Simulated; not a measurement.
Rf I, 104 electrons, occupied as [Hg] 5f14 6p5 6d2 7s2 7d1 (not the ground configuration).

All-electron calculation, Dirac Kohn-Sham, PBEsol, spin-unpolarised, spherical densities, finite nucleus; open shells fill j = l - 1/2 first; Fermi nuclear charge, rms radius 5.95 fm (estimated from 0.836 A^(1/3) + 0.57 fm). Program: a radial shooting solver on a logarithmic mesh with Libxc functionals.

Energy parts (hartree):
part                        energy
total                  -38702.9558
kinetic                 51333.9602
electron-nucleus      -103562.0316
Hartree                 14121.5135
exchange-correlation     -596.3979

Orbitals (lengths in bohr, moments of r in powers of bohr; <r^-3> diverges for s and p1/2):
orbital,occ.,eigenvalue (hartree),<r^2>,<r^4>,<r^-3>
1s1/2,2,-5772.627,0.0001815,9.903e-08,-
2s1/2,2,-1132.758,0.002614,0.00001251,-
2p1/2,2,-1099.445,0.001736,6.797e-06,-
2p3/2,4,-835.2926,0.002888,0.00001646,55690
3s1/2,2,-296.9084,0.01706,0.0004455,-
3p1/2,2,-281.0826,0.01507,0.0003666,-
3p3/2,4,-218.3112,0.02106,0.0006950,14600
3d3/2,4,-193.4446,0.01555,0.0004256,2631
3d5/2,6,-181.7797,0.01710,0.0005052,1864
4s1/2,2,-81.07485,0.07731,0.008550,-
4p1/2,2,-73.56321,0.07574,0.008399,-
4p3/2,4,-56.22309,0.1008,0.01470,4119
4d3/2,4,-44.41649,0.09715,0.01439,715.4
4d5/2,6,-41.41570,0.1046,0.01661,490.4
4f5/2,6,-25.85644,0.09260,0.01470,129.6
4f7/2,8,-25.00371,0.09596,0.01572,119.0
5s1/2,2,-19.40802,0.3096,0.1337,-
5p1/2,2,-16.21153,0.3266,0.1511,-
5p3/2,4,-11.55504,0.4350,0.2688,1097
5d3/2,4,-6.88586,0.5145,0.3951,166.0
5d5/2,6,-6.20594,0.5576,0.4654,111.2
6s1/2,2,-3.09695,1.454,3.028,-
6p1/2,2,-2.09490,1.764,4.608,-
6p3/2,3,-1.32667,2.597,10.18,166.7
5f5/2,6,-0.97628,1.022,2.045,17.66
5f7/2,8,-0.86564,1.090,2.372,15.71
7s1/2,2,-0.37482,9.971,149.2,-
6d3/2,2,-0.30290,6.054,65.96,11.55
6d5/2,0,-0.25806,6.982,88.62,7.079
7d3/2,1,-0.02626,132.6,26400,0.2613
7d5/2,0,-0.02519,139.4,28820,0.1807

The highest occupied level is 7d3/2 at -0.715 eV. The configuration is held as typed, so some empty levels lie below it. Summed over all electrons, <r^2> = 205.6 bohr^2, which gives a Langevin (diamagnetic) susceptibility term of -163 x 10^-6 cm^3/mol. The electron density at the nucleus is 1.716e+07 e/bohr^3. The density falls to 0.001 e/bohr^3 at r = 4.61 bohr.

Run time: the calculation behind this needed 0.32 s (wall time) on one thread (processor not recorded).
